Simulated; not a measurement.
Hs2+, 106 electrons, occupied as [Rn] 5f14 6d4 7s1 7p1 (not the ground configuration). Method: Dirac Kohn-Sham, PBEsol, spin-unpolarised, spherical densities, point nucleus; open shells fill j = l - 1/2 first; computed with a radial shooting solver on a logarithmic mesh with Libxc functionals.

Normalised radial functions P(r) = r R(r) (large component), r in bohr:

```
   r/bohr * 7s1/2, o 7p1/2 (the largest magnitude, 0.702, reaches the edge; | marks zero, & curves that meet)
 0.002293                             |o *
 0.003706                             |o *
 0.005989                             | &
 0.009679                             |* o
  0.01564                           * |  o
  0.02528                         *   |  o
  0.04085                           * o
  0.06602                         o   |   *
   0.1058                           o |  *
   0.1711                      *      |     o
   0.2764                            o|*
   0.4467                     o       |        *
    0.722                *            |         o
    1.167                           * |      o
    1.886         o                   |                          *
    3.047    o                        |                     *
    4.924                     o       |   *
    7.958                            o*
```

7s1/2: eigenvalue -25.136 eV, 6 radial nodes at r = 0.0110, 0.0478, 0.124, 0.269, 0.550, 1.21 bohr, <r> = 2.46 bohr, 90 % of the charge inside 3.50 bohr. 7p1/2: eigenvalue -17.866 eV, 5 radial nodes at r = 0.0386, 0.117, 0.267, 0.569, 1.32 bohr, <r> = 2.87 bohr, 90 % of the charge inside 4.13 bohr.

Time and hardware: the run behind this needed 0.33 s on one thread (processor not recorded).
